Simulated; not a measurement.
Reactions of BBrFH, SMILES `FBBr`.

Gas-phase electronic energies from the program, PBE0-D4/def2-TZVP geometries. CBS: MP2 limit from def2 TZ/QZ plus the TZ coupled-cluster correction, frozen cores. This one scheme is used for every species, atoms too. Functionals use def2-TZVPP. No spin–orbit coupling; open shells (•) take unrestricted orbitals. def2 core potentials past Kr. For Br, Ge, Se, Sn outer-core shells are correlated without core-valence functions, so the limit isn't a true one: a few kJ/mol of doubt a bond, and 10 to 20 or more in all where bonds break to atoms. Scalar relativity is left out up to krypton. One conformer a species, not always the lowest. Close contacts that the SMILES don't draw, and that count in the energies: O···B 1.68 Å in `BCO`.

```tsv
reaction	CCSD(T)/CBS(def2) (kJ/mol)
`FBBr` + `N[CH2][SnH3]` → `FBN[CH2][SnH3]` + HBr	-58
`FBBr` + H• → `F[B]Br`• + H₂	?
`FBBr` + `OBO` → `OBOBF` + HBr	-39
`FBBr` + `C=C(N)[SiH3]` → `C=C([SiH3])NBF` + HBr	-52
`FBBr` + `C[SeH]` → `C[Se]BF` + HBr	8
`FBBr` + `COC(N)N` → `COB(F)Br` + `NCN`	?
`FBBr` + `[SiH3]N[SiH3]` → `FBN([SiH3])[SiH3]` + HBr	-40
`FBBr` + `BCOCO` → `OCB(F)Br` + `BCO`	?
`FBBr` + `[NH2][GeH2][OH]` → `[NH2][GeH2][O]BF` + HBr	-80
`FBBr` + `[CH3]`• → `F[B]Br`• + CH₄	-7
```

Fill in the missing values. (Estimate.)

The program gave: `FBBr` + H• → `F[B]Br`• + H₂: +4.5 kJ/mol; `FBBr` + `COC(N)N` → `COB(F)Br` + `NCN`: -160.2 kJ/mol; `FBBr` + `BCOCO` → `OCB(F)Br` + `BCO`: -33.4 kJ/mol.

Largest T1 diagnostic: 0.014, for `OBOBF`.

Wall times of runs on species here (2 to 13 atoms): PBE0-D4/def2-TZVPP single point (24 runs), 0.05 to 6.5 s each; PBE0-D4/def2-TZVP vibrational analysis (19 runs), 0.15 s to 3.5 min each. They ran on 2 to 4 threads of various AMD EPYC, Arm Neoverse and Intel Xeon processors (where recorded). Some hosts were shared with other jobs. The program was a development build.
